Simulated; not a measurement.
Nudged elastic band run: Cl3Ge2H5O

input.yaml

```yaml
crystal:
  periodic: [false, false, false]
  atoms:
    - { symbol: Ge, position_ang: [-0.273854, -0.196244, 0.124286] }
    - { symbol: Ge, position_ang: [-0.271019, -0.073347, 2.571475] }
    - { symbol: H, position_ang: [-1.333872, -1.107863, 3.035049] }
    - { symbol: H, position_ang: [1.124537, -0.513022, 3.070013] }
    - { symbol: H, position_ang: [-0.656525, 1.347263, 3.025022] }
    - { symbol: Cl, position_ang: [1.763179, -0.335028, -0.719961] }
    - { symbol: Cl, position_ang: [-1.249896, 1.464272, -0.876608] }
    - { symbol: Cl, position_ang: [-1.268019, -2.01061, -0.568907] }
    - { symbol: O, position_ang: [1.598956, 2.001038, 1.409093] }
    - { symbol: H, position_ang: [2.148575, 1.480496, 0.785637] }
    - { symbol: H, position_ang: [2.181539, 2.129847, 2.1795] }
basis:
  gaussian: { orbitals: def2-SVP }
hamiltonian:
  xc: pbe
neb:
  order_check: false
  images: 5
  f_tol: 0.05
  max_iterations: 60
  final_atoms:
    - { symbol: Ge, position_ang: [0.6770758, 0.40960054, -0.81916713] }
    - { symbol: Ge, position_ang: [-0.30992388, 0.36096802, 3.47841795] }
    - { symbol: H, position_ang: [-1.07612685, -0.15372318, 4.72337435] }
    - { symbol: H, position_ang: [0.72680154, -0.71257102, 3.05821727] }
    - { symbol: H, position_ang: [0.42458176, 1.67506821, 3.83456737] }
    - { symbol: Cl, position_ang: [2.03581441, 0.3221536, -2.49139162] }
    - { symbol: Cl, position_ang: [-0.95352152, 1.72509692, -1.2591009] }
    - { symbol: Cl, position_ang: [-0.03482084, -1.5890779, -0.42438674] }
    - { symbol: O, position_ang: [1.47231886, 1.09238308, 0.61653951] }
    - { symbol: H, position_ang: [2.10622599, 0.45060338, 0.99667467] }
    - { symbol: H, position_ang: [-1.30482428, 0.60630035, 2.32085427] }
  initial_path:
    images:
      - { positions_ang: [[-0.273854, -0.196244, 0.124286], [-0.271019, -0.073347, 2.571475], [-1.333872, -1.107863, 3.035049], [1.124537, -0.513022, 3.070013], [-0.656525, 1.347263, 3.025022], [1.763179, -0.335028, -0.719961], [-1.249896, 1.464272, -0.876608], [-1.268019, -2.01061, -0.568907], [1.598956, 2.001038, 1.409093], [2.148575, 1.480496, 0.785637], [2.181539, 2.129847, 2.1795]] }
      - { positions_ang: [[-0.17387864, -0.14743157, 0.08590332], [-0.1793061, -0.03949382, 2.63363112], [-1.34821782, -0.88718578, 3.11603062], [1.12023212, -0.64356076, 3.15030533], [-0.34923155, 1.39122477, 3.09550553], [1.88333609, -0.21821701, -0.71850155], [-1.19556726, 1.5413172, -0.84737405], [-1.15818647, -1.9814271, -0.60761073], [1.41212431, 1.88354389, 1.14672938], [2.04006147, 1.44804164, 0.92377349], [1.71223484, 1.83999053, 2.05620655]] }
      - { positions_ang: [[-0.07390327, -0.09861915, 0.04752064], [-0.0875932, -0.00564063, 2.69578723], [-1.36256363, -0.66650855, 3.19701224], [1.11592724, -0.77409951, 3.23059765], [-0.04193809, 1.43518653, 3.16598907], [2.00349318, -0.10140603, -0.7170421], [-1.14123852, 1.6183624, -0.81814011], [-1.04835395, -1.9522442, -0.64631446], [1.22529261, 1.76604979, 0.88436576], [1.93154795, 1.41558729, 1.06190997], [1.24293068, 1.55013406, 1.9329131]] }
      - { positions_ang: [[0.02607209, -0.04980672, 0.00913796], [0.0041197, 0.02821255, 2.75794335], [-1.37690945, -0.44583133, 3.27799387], [1.11162236, -0.90463827, 3.31088998], [0.26535536, 1.4791483, 3.2364726], [2.12365027, 0.01540496, -0.71558265], [-1.08690978, 1.6954076, -0.78890616], [-0.93852142, -1.9230613, -0.68501819], [1.03846092, 1.64855568, 0.62200213], [1.82303442, 1.38313293, 1.20004646], [0.77362652, 1.2602776, 1.80961965]] }
      - { positions_ang: [[0.24307333, 0.10332903, -0.26696374], [-0.1005615, 0.13913104, 2.99810155], [-1.27664858, -0.34846195, 3.75978736], [0.98334875, -0.84061585, 3.22666574], [0.31843083, 1.54445493, 3.43583753], [2.09437165, 0.11765451, -1.30751897], [-1.04244703, 1.70530404, -0.94563774], [-0.63728789, -1.8117335, -0.59814104], [1.18308024, 1.46316481, 0.62018126], [1.91743161, 1.07228975, 1.13225586], [0.08080959, 1.04228518, 1.98003119]] }
      - { positions_ang: [[0.46007456, 0.25646479, -0.54306543], [-0.20524269, 0.25004953, 3.23825975], [-1.17638771, -0.25109256, 4.24158085], [0.85507515, -0.77659343, 3.14244151], [0.3715063, 1.60976157, 3.63520245], [2.06509303, 0.21990405, -1.8994553], [-0.99798427, 1.71520048, -1.10236932], [-0.33605437, -1.7004057, -0.51126389], [1.32769955, 1.27777394, 0.61836039], [2.0118288, 0.76144656, 1.06446527], [-0.61200735, 0.82429277, 2.15044273]] }
      - { positions_ang: [[0.6770758, 0.40960054, -0.81916713], [-0.30992388, 0.36096802, 3.47841795], [-1.07612685, -0.15372318, 4.72337435], [0.72680154, -0.71257102, 3.05821727], [0.42458176, 1.67506821, 3.83456737], [2.03581441, 0.3221536, -2.49139162], [-0.95352152, 1.72509692, -1.2591009], [-0.03482084, -1.5890779, -0.42438674], [1.47231886, 1.09238308, 0.61653951], [2.10622599, 0.45060338, 0.99667467], [-1.30482428, 0.60630035, 2.32085427]] }
```

Run as:

```bash
$ dft run input.yaml --threads 4 --pin off --max-ram 5120MiB --backend cpu --events-out ev --progress --plain --runs-dir out
```

Output, in part (warnings, iteration lines, the closing report on the highest movable image, with atoms numbered from 0):

```
NEB end point (image 0): max|allowed force component| = 1.009e-2 eV/Å (the criterion of neb.relax_end_points is 1.000e-2)
NEB end point (image 6): max|allowed force component| = 2.978e-2 eV/Å (the criterion of neb.relax_end_points is 1.000e-2)
NEB iter   1: max|band force component| = 1.509e1 eV/Å  barrier→ = 4.2661 eV  barrier← = 4.0276 eV  Δτ_max = 0.2000 Å  (199 SCF iters)
NEB iter   2: max|band force component| = 4.720e0 eV/Å  barrier→ = 2.5666 eV  barrier← = 2.3280 eV  Δτ_max = 0.2000 Å  (162 SCF iters)
NEB iter   3: max|band force component| = 1.704e0 eV/Å  barrier→ = 2.1272 eV  barrier← = 1.8887 eV  Δτ_max = 0.1991 Å  (150 SCF iters)
NEB iter   4: max|band force component| = 6.391e-1 eV/Å  barrier→ = 2.2043 eV  barrier← = 1.9657 eV  Δτ_max = 0.2000 Å  (148 SCF iters)
NEB iter   5: max|band force component| = 6.248e-1 eV/Å  barrier→ = 2.2776 eV  barrier← = 2.0391 eV  Δτ_max = 0.1990 Å  (146 SCF iters)
NEB iter   6: max|band force component| = 5.754e-1 eV/Å  barrier→ = 2.2903 eV  barrier← = 2.0518 eV  CI = image 3  Δτ_max = 0.2000 Å  (141 SCF iters)
NEB iter   7: max|band force component| = 5.722e-1 eV/Å  barrier→ = 2.4135 eV  barrier← = 2.1749 eV  CI = image 3  Δτ_max = 0.1006 Å  (149 SCF iters)
NEB iter   8: max|band force component| = 4.616e-1 eV/Å  barrier→ = 2.3562 eV  barrier← = 2.1177 eV  CI = image 3  Δτ_max = 0.1002 Å  (141 SCF iters)
NEB iter   9: max|band force component| = 4.275e-1 eV/Å  barrier→ = 2.2922 eV  barrier← = 2.0536 eV  CI = image 3  Δτ_max = 0.1985 Å  (137 SCF iters)
NEB iter  10: max|band force component| = 2.726e-1 eV/Å  barrier→ = 2.2009 eV  barrier← = 1.9624 eV  CI = image 3  Δτ_max = 0.1994 Å  (142 SCF iters)
NEB iter  11: max|band force component| = 3.530e-1 eV/Å  barrier→ = 2.1406 eV  barrier← = 1.9020 eV  CI = image 3  Δτ_max = 0.2000 Å  (146 SCF iters)
NEB iter  12: max|band force component| = 2.773e-1 eV/Å  barrier→ = 2.1047 eV  barrier← = 1.8662 eV  CI = image 3  Δτ_max = 0.1942 Å  (145 SCF iters)
NEB iter  13: max|band force component| = 2.291e-1 eV/Å  barrier→ = 2.0798 eV  barrier← = 1.8412 eV  CI = image 3  Δτ_max = 0.1974 Å  (140 SCF iters)
NEB iter  14: max|band force component| = 2.539e-1 eV/Å  barrier→ = 2.0744 eV  barrier← = 1.8358 eV  CI = image 3  Δτ_max = 0.1000 Å  (142 SCF iters)
NEB iter  15: max|band force component| = 2.680e-1 eV/Å  barrier→ = 2.0469 eV  barrier← = 1.8083 eV  CI = image 3  Δτ_max = 0.0997 Å  (142 SCF iters)
NEB iter  16: max|band force component| = 1.790e-1 eV/Å  barrier→ = 2.0359 eV  barrier← = 1.7974 eV  CI = image 3  Δτ_max = 0.0995 Å  (128 SCF iters)
NEB iter  17: max|band force component| = 1.288e-1 eV/Å  barrier→ = 2.0289 eV  barrier← = 1.7903 eV  CI = image 3  Δτ_max = 0.0996 Å  (136 SCF iters)
NEB iter  18: max|band force component| = 7.984e-2 eV/Å  barrier→ = 2.0226 eV  barrier← = 1.7841 eV  CI = image 3  Δτ_max = 0.1001 Å  (132 SCF iters)
NEB iter  19: max|band force component| = 9.966e-2 eV/Å  barrier→ = 2.0166 eV  barrier← = 1.7781 eV  CI = image 3  Δτ_max = 0.0502 Å  (133 SCF iters)
NEB iter  20: max|band force component| = 1.300e-1 eV/Å  barrier→ = 2.0123 eV  barrier← = 1.7738 eV  CI = image 3  Δτ_max = 0.0503 Å  (133 SCF iters)
NEB iter  21: max|band force component| = 1.535e-1 eV/Å  barrier→ = 2.0079 eV  barrier← = 1.7694 eV  CI = image 3  Δτ_max = 0.0502 Å  (131 SCF iters)
NEB iter  22: max|band force component| = 1.574e-1 eV/Å  barrier→ = 2.0036 eV  barrier← = 1.7650 eV  CI = image 3  Δτ_max = 0.0501 Å  (133 SCF iters)
NEB iter  23: max|band force component| = 1.598e-1 eV/Å  barrier→ = 1.9986 eV  barrier← = 1.7600 eV  CI = image 3  Δτ_max = 0.0500 Å  (132 SCF iters)
NEB iter  24: max|band force component| = 1.512e-1 eV/Å  barrier→ = 1.9942 eV  barrier← = 1.7556 eV  CI = image 3  Δτ_max = 0.0501 Å  (130 SCF iters)
NEB iter  25: max|band force component| = 1.390e-1 eV/Å  barrier→ = 1.9898 eV  barrier← = 1.7513 eV  CI = image 3  Δτ_max = 0.0500 Å  (128 SCF iters)
NEB iter  26: max|band force component| = 1.155e-1 eV/Å  barrier→ = 1.9858 eV  barrier← = 1.7472 eV  CI = image 3  Δτ_max = 0.0790 Å  (127 SCF iters)
NEB iter  27: max|band force component| = 9.340e-2 eV/Å  barrier→ = 1.9817 eV  barrier← = 1.7432 eV  CI = image 3  Δτ_max = 0.0742 Å  (135 SCF iters)
NEB iter  28: max|band force component| = 6.418e-2 eV/Å  barrier→ = 1.9785 eV  barrier← = 1.7400 eV  CI = image 3  Δτ_max = 0.0785 Å  (135 SCF iters)
NEB iter  29: max|band force component| = 8.361e-2 eV/Å  barrier→ = 1.9762 eV  barrier← = 1.7377 eV  CI = image 3  Δτ_max = 0.0394 Å  (137 SCF iters)
NEB iter  30: max|band force component| = 9.303e-2 eV/Å  barrier→ = 1.9750 eV  barrier← = 1.7364 eV  CI = image 3  Δτ_max = 0.0197 Å  (136 SCF iters)
NEB iter  31: max|band force component| = 9.502e-2 eV/Å  barrier→ = 1.9740 eV  barrier← = 1.7355 eV  CI = image 3  Δτ_max = 0.0099 Å  (132 SCF iters)
NEB iter  32: max|band force component| = 8.565e-2 eV/Å  barrier→ = 1.9737 eV  barrier← = 1.7352 eV  CI = image 3  Δτ_max = 0.0099 Å  (135 SCF iters)
NEB iter  33: max|band force component| = 5.249e-2 eV/Å  barrier→ = 1.9734 eV  barrier← = 1.7349 eV  CI = image 3  Δτ_max = 0.0099 Å  (137 SCF iters)
NEB iter  34: max|band force component| = 3.422e-2 eV/Å  barrier→ = 1.9732 eV  barrier← = 1.7346 eV  CI = image 3  Δτ_max = 0.0000 Å  (277 SCF iters)
Total energy: -152672.32909661 eV, -5610.6046092790 hartree
Atom 0 at     0.297786     0.311453    -0.018614 Å, force     0.010648    -0.006046     0.005414 eV/Å
Atom 1 at    -0.232579     0.186347     2.900590 Å, force    -0.004350     0.013620    -0.002043 eV/Å
Atom 2 at    -1.640814    -0.331529     2.511688 Å, force     0.003161    -0.004807     0.000407 eV/Å
Atom 3 at     0.486954    -0.958445     3.672290 Å, force     0.004267    -0.000233     0.005904 eV/Å
Atom 4 at    -0.448958     1.384918     3.877137 Å, force    -0.002945    -0.002988    -0.007672 eV/Å
Atom 5 at     1.254665     0.488695    -1.983658 Å, force    -0.002829     0.002739     0.001079 eV/Å
Atom 6 at    -1.588231     1.349955    -0.305692 Å, force    -0.009783     0.006617     0.000779 eV/Å
Atom 7 at     0.233711    -1.870042     0.155080 Å, force    -0.000346     0.002199    -0.002984 eV/Å
Atom 8 at     1.660649     1.403468     0.839853 Å, force     0.018062    -0.013177     0.006038 eV/Å
Atom 9 at     2.599135     1.295563     0.548591 Å, force     0.000823     0.008374    -0.011274 eV/Å
Atom 10 at     1.141282     0.926418     1.837334 Å, force    -0.016708    -0.006297     0.004352 eV/Å
Dipole moment:     0.500990     0.139395     0.131062 e Å
```

The run converged. A structure lower than the last end lies on the path between it and the top, so the climb from that side starts below the end, which may itself be a saddle point or a shallow side well. Neighbouring images differ by up to 1.7 eV, so the band resolves the path poorly. A vibrational analysis at the climbing image gives one clearly imaginary mode, 1152i cm⁻¹: a first-order saddle point. The orbitals stay closed-shell, which can raise the energy where a bond breaks towards radicals; this wasn't checked here.

Final band (atoms are numbered from 1 in the order of the input):

```csv
image,path coordinate (Å),energy (kJ/mol),Ge1–Ge2 (Å),O9–H11 (Å),Ge1–O9 (Å)
0,0.00,0.0,2.45,0.97,3.16
1,1.47,5.6,2.45,0.97,3.23
2,2.94,55.9,2.50,0.98,2.51
3,4.42,190.4,2.97,1.22,1.95
4,7.50,24.6,4.77,2.81,1.77
5,10.59,22.1,4.60,3.38,1.77
6,13.68,23.0,4.41,3.29,1.78
```

The run took 2 min on 4 threads of AMD EPYC 9R45 96-Core Processor (Zen 5), on a shared host, peak memory 0.29 GiB.
